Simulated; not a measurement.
# Worked example: Sn(CH3)3Cl + I2 → Sn(CH3)3I + ICl

Species: Sn(CH3)3Cl (trimethyltin chloride), singlet; I2 (iodine), singlet; Sn(CH3)3I, singlet; ICl (iodine monochloride), singlet. The partners trade Cl for I: Sn–Cl and I–I bonds give way to Sn–I and I–Cl.

Shapes, held fixed at every level: PBE0-D4/def2-TZVP. Programs: an electronic-structure code. The zero-point and thermal change to 298 K, harmonic and unscaled (PBE0-D4/def2-TZVP), is 0.0 kJ/mol.

At CCSD(T)/def2-TZVPP; 1 Eh = 2625.50 kJ/mol:

| species | energy (Eh) |
| --- | --- |
| Sn(CH3)3Cl | -792.964351 |
| I2 | -594.289952 |
| Sn(CH3)3I | -630.377348 |
| ICl | -756.856014 |

Problem. Work out ΔH(298 K) of the reaction at this level.

Solution. 
1. Products less reactants: (-630.377348) + (-756.856014) − [(-792.964351) + (-594.289952)] = 0.020941 Eh = +55.0 kJ/mol.
2. With the thermal change: +55.0 + (0.0) = +55.0 kJ/mol.

Other levels give +53.9 (PBE-D4/def2-TZVPP) to +62.0 kJ/mol (MP2/def2-SVP). No measured value is set beside it here. For atoms past krypton def2 sets carry core potentials with scalar relativity. Outer-core shells of I, Sn are correlated, in sets that cover them unevenly.

Timing: 32 timed runs behind this (inputs of 2 to 14 atoms) took 0.4 s to 4.2 min of wall time each (median 5.1 s), on 2 to 4 threads of AMD EPYC 7R13 or Arm Neoverse V2, plus one NVIDIA H100 GPU for 16 of the runs. The hosts and some GPUs were shared, and the program was a development build.
